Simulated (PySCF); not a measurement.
All values below come from TPSSh-D3(BJ)/def2-TZVP // TPSS-D3(BJ)/def2-SVP (PySCF). Gas-phase values, no solvent. One relaxed conformer stands for a flexible species; it need not be the lowest. 

Reference species: [Pt(CO)4] (neutral, multiplicity 1).

| Item | Value |
|---|---|
| HOMO | -7.15 eV |
| LUMO | -1.68 eV |
| HOMO–LUMO gap | 5.47 eV |

Changed species: [Pt(CO)3(S(CH3)2)] (L = S(CH3)2; the reference has L = CO).

Question: What does the change do to the HOMO, LUMO and HOMO–LUMO gap?

Answer: the HOMO rises by 1.25 eV, to -5.90 eV; the LUMO drops by 0.48 eV, to -2.16 eV; the HOMO–LUMO gap decreases by 1.73 eV, to 3.74 eV.
